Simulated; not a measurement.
A set of 12 reactions (ligand exchange), with CCSD(T)/CBS values in kJ/mol:

```
                                                                                    reaction      ΔE
                                    `FC[O][SnH3]` + `[AlH2][SH]` → `[AlH2][S][SnH3]` + `OCF`   -45.6
                                                     `NBBF` + `CC(=O)O` → `CC(=O)OBF` + `BN`  -145.9
                                    `O[SiH](O)[SiH2]Cl` + `CCN` → `CCN[SiH2]Cl` + `O[SiH2]O`   -85.6
                            `[F][Sc]([Cl])[Cl]` + `O[SiH3]` → `[F][Sc]([Cl])[O][SiH3]` + HCl     7.1
                  `N[Si@H](Cl)/C=C\[Si@@H](N)Cl` + `C=N` → `C=N[SiH](N)Cl` + `C=C[SiH](N)Cl`   -48.8
                     `[SiH3][SiH2]Cl` + `S[Si](Cl)(Cl)Cl` → `Cl[SiH2]S[Si](Cl)(Cl)Cl` + SiH₄   -68.5
                                           `C#C[Si](F)(F)Cl` + H₂S → `F[Si](F)(S)Cl` + `C#C`   -17.5
`[SiH3]CC[SiH3]` + `[OH][Hf]([Cl])([Cl])[Cl]` → `[SiH3][O][Hf]([Cl])([Cl])[Cl]` + `CC[SiH3]`  -119.8
                         `C[SiH2]/C(F)=C\F` + `N[SiH](O)O` → `C[SiH2]N[SiH](O)O` + `F/C=C/F`   -56.0
                                                          `CBC(O)F` + HCl → `OC(F)BCl` + CH₄   -94.0
                                                 `C#C[Se]BF` + H₂Se → `FB[SeH]` + `C#C[SeH]`    -0.5
                                        `N[SiH](N)N[SiH3]` + HCl → `N[SiH](Cl)N[SiH3]` + NH₃   -48.9
```

Calculated with an electronic-structure code (gas phase, PBE0-D4/def2-TZVP geometries, no zero-point term in ΔE). CCSD(T)/CBS adds triple-zeta CCSD(T) − MP2 to the extrapolated MP2 energy (def2 sets, frozen cores). This one scheme is used for every species. Double bonds are as drawn, so ΔE can hold a change between cis and trans. DFT in def2-TZVPP. B3LYP here is the variant with VWN-RPA as its local correlation; programs differ in this. Elements past krypton have def2 core potentials. For Hf, Sc, Se, Sn outer-core shells are correlated without core-valence functions, which leaves a few kJ/mol of doubt a bond. Scalar relativity is left out up to krypton. Each species was taken in one conformer, which may not be the lowest.

Q: Give the mean, mean absolute and largest difference (level minus CCSD(T)/CBS, kJ/mol) for: B3LYP-D4, ωB97X-V, ωB97M-V, B2PLYP, PBE, MP2/def2-TZVPP, SCS-MP2/def2-TZVPP, CCSD/def2-TZVPP, CCSD(T)/def2-TZVPP, HF/def2-QZVPP, MP2/def2-QZVPP, SCS-MP2/def2-QZVPP, HF/CBS(def2), MP2/CBS(def2). (An estimate is asked.)

A: Computed: 
| level | mean | mean absolute | largest |
| --- | --- | --- | --- |
| B3LYP-D4 | 1.1 | 2.2 | 4.7 |
| ωB97X-V | 1.9 | 2.4 | 5.8 |
| ωB97M-V | 0.3 | 2.4 | 6.7 |
| B2PLYP | -0.2 | 3.6 | -6.5 |
| PBE | 6.6 | 8.0 | 20.2 |
| MP2/def2-TZVPP | -3.0 | 3.9 | -10.6 |
| SCS-MP2/def2-TZVPP | -2.4 | 4.3 | -9.9 |
| CCSD/def2-TZVPP | 0.4 | 2.9 | 5.9 |
| CCSD(T)/def2-TZVPP | 0.8 | 2.3 | 4.3 |
| HF/def2-QZVPP | -5.1 | 10.3 | -26.2 |
| MP2/def2-QZVPP | -3.6 | 3.9 | -12.0 |
| SCS-MP2/def2-QZVPP | -3.0 | 3.9 | -9.5 |
| HF/CBS(def2) | -5.1 | 10.3 | -26.4 |
| MP2/CBS(def2) | -3.8 | 4.0 | -13.3 |

The largest T1 diagnostic in the set is 0.015, for `[F][Sc]([Cl])[O][SiH3]` (customary mark 0.02).

CCSD(T)/CBS is a level of theory with its own doubt, and the functionals carry their triple-zeta basis error, so these figures describe this set and don't rank the functionals.

Wall-clock times of runs on species here (2 to 16 atoms): PBE0-D4/def2-TZVPP single point (46 runs), 0.2 to 17 s each on 2 to 4 threads, plus one NVIDIA H100 GPU for 4 of the runs; wB97X-V/def2-TZVPP single point (46 runs), 0.45 to 13 s each on 2 to 4 threads, plus one NVIDIA H100 GPU for 4 of the runs; wB97M-V/def2-TZVPP single point (46 runs), 0.7 to 31 s each on 2 to 4 threads, plus one NVIDIA H100 GPU for 4 of the runs; CCSD(T)/def2-QZVPP single point (11 runs), 0.95 to 59 s each on 2 threads, plus one NVIDIA H100 GPU for one of the runs; PBE0-D4/def2-TZVP relaxation (46 runs), 0.6 s to 2.6 min each on 2 to 4 threads, plus one NVIDIA H100 GPU for 6 of the runs; PBE0-D4/def2-TZVP vibrational analysis (38 runs), 1.5 s to 3.2 min each on 2 to 4 threads, plus one NVIDIA H100 GPU for 3 of the runs. They ran on various AMD EPYC, Arm Neoverse and Intel Xeon processors (where recorded). Some hosts and some GPUs were shared, so the times are rough. The program was a development build.
